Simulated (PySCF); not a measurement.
A geometry optimisation, step by step.

CH₈SeSi₃.
Atom-mapped SMILES: `[SiH3:1][Si@H:2]1[CH2:3][SiH2:4][Se:5]1` (hydrogens: H6, H7, H8 on Si1; H9 on Si2; H10, H11 on C3; H12, H13 on Si4)

Computed by this run: PBE0-D3(BJ)/def2-SVP geometry optimisation, gas phase (PySCF 2.14.0); density fitting, grid level 1; the optimiser is geomeTRIC in internal coordinates, started from a GFN2-xTB structure with every atom displaced at random (about 0.01 Å). 14 of its 16 geometries are shown. The frame can shift and turn from step to step; on so coarse a grid that alone can change the energy by a few meV, and forces under 0.02 eV/Å are noise.

Step 0: E = -90116.1652 eV, largest atomic force 3.173 eV/Å
```
atom  x, y, z in Å  |  force x, y, z in eV/Å
Si1    -2.379    0.052   -0.698   -0.322   0.848  -0.096
Si2    -0.348    0.858    0.033    2.023  -0.194  -0.375
C3      0.759   -0.354    1.015    0.780   0.202   0.211
Si4     2.293   -0.458   -0.187   -3.137   0.441  -0.175
Se5     1.262    0.935   -1.710   -0.329   0.051  -0.043
H6     -2.693    0.419   -2.096    0.112   0.101  -0.279
H7     -2.480   -1.381   -0.556    0.095  -1.025   0.119
H8     -3.423    0.669    0.142   -0.367   0.120   0.289
H9     -0.267    2.193    0.685   -0.468   0.119   0.060
H10     1.058    0.025    2.014   -0.141   0.075  -0.208
H11     0.302   -1.322    1.199   -0.218  -0.526  -0.035
H12     2.456   -1.784   -0.753    0.358  -0.744  -0.176
H13     3.466    0.132    0.318    1.616   0.532   0.707
```

Step 1: E = -90116.5019 eV, largest atomic force 0.445 eV/Å
```
atom  x, y, z in Å  |  force x, y, z in eV/Å
Si1    -2.389    0.136   -0.545    0.074  -0.101   0.028
Si2    -0.238    0.857    0.051   -0.213   0.015   0.080
C3      0.838   -0.380    1.013   -0.042  -0.046  -0.137
Si4     2.159   -0.496   -0.350    0.144   0.150   0.393
Se5     1.081    0.883   -1.842    0.129  -0.052  -0.043
H6     -2.640    0.537   -1.960   -0.042  -0.014  -0.046
H7     -2.442   -1.356   -0.420   -0.017   0.019  -0.063
H8     -3.459    0.718    0.317   -0.037   0.024   0.074
H9     -0.315    2.211    0.684    0.080  -0.013   0.048
H10     1.210    0.019    1.968    0.091   0.052  -0.019
H11     0.350   -1.345    1.222   -0.086   0.055  -0.087
H12     2.388   -1.869   -0.885   -0.003  -0.015  -0.027
H13     3.460    0.067    0.151   -0.079  -0.073  -0.200
```

Step 2: E = -90116.5192 eV, largest atomic force 0.146 eV/Å
```
atom  x, y, z in Å  |  force x, y, z in eV/Å
Si1    -2.391    0.129   -0.545    0.016  -0.011   0.007
Si2    -0.240    0.866    0.047   -0.100   0.040  -0.052
C3      0.831   -0.370    1.008    0.038  -0.040   0.003
Si4     2.167   -0.495   -0.332    0.026   0.039   0.139
Se5     1.106    0.881   -1.838    0.010   0.006  -0.001
H6     -2.668    0.539   -1.955   -0.021  -0.004   0.007
H7     -2.436   -1.364   -0.445    0.006   0.003  -0.034
H8     -3.456    0.695    0.342    0.015  -0.009   0.023
H9     -0.304    2.212    0.698    0.035  -0.003   0.002
H10     1.205    0.029    1.963    0.013   0.009  -0.008
H11     0.325   -1.327    1.206   -0.019   0.010  -0.033
H12     2.384   -1.871   -0.870   -0.005  -0.012   0.000
H13     3.479    0.059    0.126   -0.013  -0.028  -0.053
```

Step 3: E = -90116.5239 eV, largest atomic force 0.056 eV/Å
```
atom  x, y, z in Å  |  force x, y, z in eV/Å
Si1    -2.388    0.124   -0.547   -0.003   0.013   0.001
Si2    -0.241    0.877    0.038   -0.004   0.010  -0.047
C3      0.825   -0.360    1.004    0.009   0.001   0.055
Si4     2.168   -0.496   -0.320   -0.020  -0.017  -0.028
Se5     1.123    0.886   -1.836   -0.003   0.005   0.015
H6     -2.698    0.548   -1.946   -0.012   0.012   0.012
H7     -2.415   -1.371   -0.474    0.016  -0.004  -0.016
H8     -3.442    0.664    0.370    0.013  -0.018   0.011
H9     -0.296    2.219    0.699    0.002   0.009  -0.020
H10     1.198    0.038    1.961   -0.024  -0.005   0.004
H11     0.308   -1.313    1.195    0.011  -0.011   0.000
H12     2.371   -1.876   -0.854   -0.005   0.000   0.001
H13     3.489    0.043    0.117    0.019   0.004   0.012
```

Step 5: E = -90116.5317 eV, largest atomic force 0.139 eV/Å
```
atom  x, y, z in Å  |  force x, y, z in eV/Å
Si1    -2.365    0.115   -0.562   -0.015   0.014  -0.023
Si2    -0.233    0.915   -0.004    0.113  -0.040   0.055
C3      0.798   -0.327    1.007   -0.055   0.041   0.008
Si4     2.159   -0.512   -0.288   -0.024  -0.034  -0.133
Se5     1.186    0.898   -1.833    0.002  -0.019   0.026
H6     -2.798    0.623   -1.898   -0.002   0.035   0.011
H7     -2.301   -1.379   -0.616    0.010  -0.004  -0.001
H8     -3.375    0.517    0.469   -0.005  -0.020  -0.005
H9     -0.283    2.258    0.653   -0.037   0.021  -0.043
H10     1.147    0.073    1.971   -0.016  -0.007   0.004
H11     0.257   -1.269    1.183    0.024  -0.017   0.041
H12     2.306   -1.904   -0.810   -0.006   0.011   0.002
H13     3.504   -0.026    0.134    0.012   0.019   0.058
```

Step 6: E = -90116.5350 eV, largest atomic force 0.154 eV/Å
```
atom  x, y, z in Å  |  force x, y, z in eV/Å
Si1    -2.346    0.116   -0.582   -0.004  -0.003  -0.037
Si2    -0.223    0.936   -0.031    0.108  -0.041   0.102
C3      0.776   -0.305    1.015   -0.072   0.031  -0.038
Si4     2.149   -0.530   -0.262   -0.003  -0.021  -0.109
Se5     1.234    0.897   -1.826    0.002  -0.024   0.020
H6     -2.863    0.696   -1.858    0.004   0.038   0.006
H7     -2.223   -1.367   -0.744   -0.004  -0.001  -0.002
H8     -3.320    0.401    0.520   -0.009  -0.015  -0.007
H9     -0.277    2.288    0.608   -0.041   0.018  -0.038
H10     1.109    0.100    1.982    0.010  -0.001  -0.001
H11     0.223   -1.240    1.189    0.013  -0.006   0.050
H12     2.259   -1.929   -0.775   -0.002   0.009   0.001
H13     3.505   -0.081    0.168   -0.002   0.014   0.052
```

Step 7: E = -90116.5379 eV, largest atomic force 0.133 eV/Å
```
atom  x, y, z in Å  |  force x, y, z in eV/Å
Si1    -2.322    0.122   -0.619    0.016  -0.026  -0.045
Si2    -0.208    0.957   -0.057    0.050  -0.022   0.121
C3      0.749   -0.280    1.031   -0.063  -0.007  -0.074
Si4     2.134   -0.560   -0.224    0.023   0.005  -0.029
Se5     1.295    0.886   -1.809   -0.001  -0.012  -0.005
H6     -2.933    0.807   -1.798    0.013   0.030   0.001
H7     -2.140   -1.329   -0.937   -0.021   0.002  -0.008
H8     -3.246    0.243    0.554   -0.010  -0.002  -0.007
H9     -0.274    2.324    0.547   -0.031   0.006  -0.014
H10     1.068    0.137    1.997    0.043   0.009  -0.008
H11     0.180   -1.205    1.215   -0.009   0.013   0.045
H12     2.200   -1.965   -0.725    0.006   0.003   0.000
H13     3.498   -0.154    0.231   -0.017   0.000   0.023
```

Step 8: E = -90116.5420 eV, largest atomic force 0.075 eV/Å
```
atom  x, y, z in Å  |  force x, y, z in eV/Å
Si1    -2.315    0.130   -0.644    0.026  -0.031  -0.022
Si2    -0.204    0.954   -0.053   -0.008  -0.009   0.074
C3      0.743   -0.278    1.044   -0.035  -0.033  -0.057
Si4     2.130   -0.574   -0.209    0.023   0.019   0.043
Se5     1.306    0.873   -1.797    0.009   0.002  -0.025
H6     -2.930    0.866   -1.789    0.017   0.019  -0.007
H7     -2.132   -1.307   -1.022   -0.020   0.008  -0.015
H8     -3.238    0.196    0.533   -0.013   0.004  -0.004
H9     -0.279    2.329    0.532   -0.017  -0.004   0.009
H10     1.069    0.149    2.004    0.049   0.014  -0.013
H11     0.173   -1.199    1.246   -0.021   0.023   0.024
H12     2.189   -1.982   -0.704    0.007  -0.001  -0.002
H13     3.490   -0.174    0.263   -0.018  -0.011  -0.005
```

Step 9: E = -90116.5478 eV, largest atomic force 0.108 eV/Å
```
atom  x, y, z in Å  |  force x, y, z in eV/Å
Si1    -2.307    0.144   -0.693    0.020  -0.025   0.032
Si2    -0.205    0.937   -0.028   -0.073   0.017  -0.047
C3      0.740   -0.286    1.073    0.021  -0.057   0.000
Si4     2.124   -0.597   -0.184    0.003   0.024   0.106
Se5     1.309    0.850   -1.774    0.016   0.020  -0.016
H6     -2.877    0.961   -1.807    0.016   0.003  -0.017
H7     -2.144   -1.274   -1.142   -0.006   0.013  -0.022
H8     -3.264    0.165    0.460   -0.007   0.008  -0.005
H9     -0.297    2.321    0.535    0.006  -0.014   0.038
H10     1.091    0.159    2.016    0.028   0.018  -0.020
H11     0.169   -1.197    1.312   -0.024   0.020  -0.009
H12     2.186   -2.006   -0.672    0.004  -0.005  -0.005
H13     3.477   -0.195    0.308   -0.005  -0.021  -0.033
```

Step 10: E = -90116.5495 eV, largest atomic force 0.093 eV/Å
```
atom  x, y, z in Å  |  force x, y, z in eV/Å
Si1    -2.297    0.152   -0.725    0.005  -0.017   0.034
Si2    -0.205    0.934   -0.017   -0.053   0.027  -0.071
C3      0.732   -0.286    1.091    0.030  -0.054   0.014
Si4     2.117   -0.613   -0.161   -0.004   0.015   0.076
Se5     1.324    0.844   -1.752    0.006   0.024   0.005
H6     -2.848    1.016   -1.814    0.013  -0.002  -0.017
H7     -2.132   -1.246   -1.230    0.001   0.008  -0.017
H8     -3.271    0.131    0.413   -0.001   0.009  -0.008
H9     -0.306    2.317    0.543    0.008  -0.013   0.036
H10     1.094    0.168    2.026    0.007   0.018  -0.016
H11     0.154   -1.188    1.346   -0.013   0.008  -0.008
H12     2.168   -2.023   -0.649   -0.002  -0.003  -0.005
H13     3.471   -0.224    0.335    0.004  -0.019  -0.023
```

Step 12: E = -90116.5509 eV, largest atomic force 0.039 eV/Å
```
atom  x, y, z in Å  |  force x, y, z in eV/Å
Si1    -2.262    0.175   -0.814   -0.013   0.021  -0.011
Si2    -0.209    0.933    0.017    0.032   0.010  -0.009
C3      0.706   -0.296    1.138   -0.008  -0.013   0.000
Si4     2.092   -0.650   -0.100    0.003  -0.002  -0.039
Se5     1.372    0.870   -1.671   -0.009   0.007   0.025
H6     -2.730    1.110   -1.883   -0.005  -0.008  -0.005
H7     -2.078   -1.187   -1.403    0.014  -0.009   0.008
H8     -3.306    0.102    0.257    0.005   0.004  -0.003
H9     -0.336    2.301    0.609   -0.004  -0.002   0.003
H10     1.087    0.175    2.057   -0.032   0.010   0.003
H11     0.107   -1.177    1.414    0.022  -0.020   0.014
H12     2.100   -2.052   -0.616   -0.017   0.008  -0.005
H13     3.460   -0.323    0.400    0.013  -0.006   0.020
```

Step 13: E = -90116.5517 eV, largest atomic force 0.034 eV/Å
```
atom  x, y, z in Å  |  force x, y, z in eV/Å
Si1    -2.253    0.178   -0.825   -0.005   0.019  -0.021
Si2    -0.208    0.939    0.021    0.028  -0.001   0.019
C3      0.698   -0.298    1.142   -0.019  -0.005  -0.013
Si4     2.087   -0.652   -0.094    0.010   0.003  -0.033
Se5     1.385    0.887   -1.654   -0.005   0.003   0.009
H6     -2.717    1.106   -1.902   -0.004  -0.006  -0.002
H7     -2.057   -1.185   -1.407    0.008  -0.008   0.010
H8     -3.305    0.106    0.238    0.002   0.001  -0.001
H9     -0.338    2.303    0.622   -0.005  -0.001   0.000
H10     1.074    0.171    2.064   -0.018   0.006   0.003
H11     0.098   -1.180    1.412    0.018  -0.013   0.015
H12     2.081   -2.049   -0.622   -0.014   0.006  -0.005
H13     3.458   -0.344    0.410    0.005  -0.006   0.018
```

Step 14: E = -90116.5523 eV, largest atomic force 0.025 eV/Å
```
atom  x, y, z in Å  |  force x, y, z in eV/Å
Si1    -2.245    0.182   -0.835    0.003   0.010  -0.017
Si2    -0.206    0.945    0.026    0.004  -0.005   0.024
C3      0.691   -0.301    1.144   -0.017  -0.001  -0.018
Si4     2.082   -0.653   -0.089    0.011   0.007  -0.007
Se5     1.395    0.902   -1.640    0.003   0.002  -0.003
H6     -2.706    1.100   -1.921    0.001  -0.003  -0.003
H7     -2.035   -1.184   -1.406    0.001  -0.004   0.008
H8     -3.303    0.111    0.222   -0.002   0.000   0.000
H9     -0.340    2.306    0.633   -0.003  -0.002   0.003
H10     1.060    0.165    2.071   -0.001   0.002   0.000
H11     0.091   -1.185    1.408    0.008  -0.004   0.009
H12     2.063   -2.045   -0.630   -0.006   0.003  -0.005
H13     3.455   -0.362    0.423   -0.003  -0.006   0.008
```

Step 15: E = -90116.5527 eV, largest atomic force under 0.02 eV/Å
```
atom  x, y, z in Å  |  force x, y, z in eV/Å
Si1    -2.237    0.187   -0.848    0.005   0.004  -0.010
Si2    -0.207    0.948    0.034   -0.006  -0.003   0.017
C3      0.685   -0.306    1.149   -0.010   0.001  -0.014
Si4     2.078   -0.654   -0.084    0.007   0.004   0.003
Se5     1.402    0.915   -1.624    0.004   0.003  -0.004
H6     -2.684    1.100   -1.945    0.003  -0.001  -0.003
H7     -2.020   -1.182   -1.409   -0.001  -0.003   0.005
H8     -3.309    0.121    0.195   -0.002   0.000   0.000
H9     -0.345    2.305    0.649   -0.002  -0.002   0.004
H10     1.052    0.158    2.077    0.005   0.000  -0.002
H11     0.085   -1.190    1.410    0.002   0.000   0.005
H12     2.050   -2.042   -0.636   -0.002   0.002  -0.003
H13     3.451   -0.378    0.436   -0.003  -0.004   0.003
```

**Question.** Summarise the path.

**Answer.** The energy falls by 8.93 kcal/mol from step 0 to step 15; nine tenths of that is first reached at step 2. It falls at every step. The largest force goes from 3.173 to under 0.02 eV/Å. Among the bonds Si4–H13 changes most, from 1.407 to 1.494 Å; the atoms move by 0.407 Å rms after alignment.

What follows is the cost of the whole optimisation. The run took 2.5 min on an Arm Neoverse V2 with one thread, no GPU, shared host, and the process peaked at 0.62 GiB of memory.
